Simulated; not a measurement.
Charge is removed step by step from the 2p level of Lr, starting from [Rn] 5f14 7s2 7p1. Calculated with a radial shooting solver on a logarithmic mesh with Libxc functionals: non-relativistic Kohn-Sham, TPSS, spin-unpolarised, spherical densities, point nucleus; meta-GGA in the generalised Kohn-Sham scheme; relativity is left out, which matters for an element this heavy.

removed (e)  E - E(0) (eV)  eigenvalue (eV)  E minus straight line (eV)
0                    0.000           -21889                       0.000
0.125               2738.6           -21930                     -18.035
0.25                5482.4           -21971                     -30.931
0.375               8231.4           -22012                     -38.683
0.5                10985.4           -22053                     -41.281
0.625              13744.7           -22095                     -38.719
0.75               16509.1           -22136                     -30.989
0.875              19278.7           -22177                     -18.085
1                    22053           -22219                       0.000

Removing the whole electron costs 22053 eV by Delta-SCF, against 21889 eV from minus the eigenvalue at the starting occupation. Slater's transition state (half an electron removed) gives 22053 eV. Integrating minus the eigenvalue over the occupation (Janak's theorem) gives 22053 eV. The mean slope of the eigenvalue, de/dn, is 330 eV per electron.

Timing: 9 timed runs behind this took 0.18 to 0.23 s of wall time each (median 0.21 s), on one thread (processor not recorded).
